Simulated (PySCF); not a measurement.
**Electric field gradients and quadrupole coupling constants**

Species: AsSb3SeSeSe nortricyclane, AsSb₃Se₃.
Cartesian coordinates in Å at the PBE0-D3(BJ)/def2-SVP level; atoms count from 1:
```xyz
7
AsSb3Se3 angstrom
As    -0.5013   -0.2768    1.8682
Se    -1.9866    1.0030    0.5517
Sb    -0.9482    1.0760   -1.7748
Sb     0.4052   -1.4452   -1.7534
Se    -0.2430   -2.2381    0.5800
Sb     1.8140    0.9440   -1.0376
Se     1.5517    0.8352    1.4975
```

Field gradients from the PBE0/pcSseg-1 (def2-TZVP on Sb) density (PySCF, non-relativistic but for the core potentials past Kr), principal values in atomic units, ordered |Vxx| ≤ |Vyy| ≤ |Vzz|:

| atom | Vxx | Vyy | Vzz |
| --- | --- | --- | --- |
| As1 | 1.1055 | 1.1110 | -2.2165 |

Q: Find the asymmetry η = (Vxx − Vyy)/Vzz and the couplings χ = eQV/h (234.96 MHz × Q in barn × V in au), with Q(75As) = 0.314 b.

A: 
```tsv
atom	environment	nucleus	η	χzz (MHz)	χxx (MHz)	χyy (MHz)
As1	arsenic bonded to 3 Se	75As	0.00	-163.5	81.6	82.0
```

The gradient is axial or nearly so (η below 0.05) at As1. 

Q: What is Vzz at As1 in SI units (1 au = 9.71736 × 10²¹ V/m²)?

A: -2.2165 au = -21.538 × 10²¹ V/m².

Q: And the gradient at the other heavy atoms, for which no coupling is worked out here?

A: 
```tsv
atom	environment	Vzz (au)	η
Se2	selenium bonded to As and Sb	-4.630	0.74
Se5	selenium bonded to As and Sb	-4.622	0.74
Se7	selenium bonded to As and Sb	-4.640	0.74
```

Isolated species at its PBE0-D3(BJ)/def2-SVP geometry (one conformer only). Atoms past krypton carry effective core potentials; spin–orbit coupling is left out. The calculation is non-relativistic apart from the core potentials, for arsenic and selenium too. With a basis this small, the couplings can be 20 % off.

Cost: the PBE0/pcSseg-1 Sb:def2-TZVP NMR shielding run behind this (7 atoms in its input) took 7.5 min of wall time on one thread of AMD EPYC, with a peak memory of 2 GiB. The host was shared with other jobs, which can slow a run.
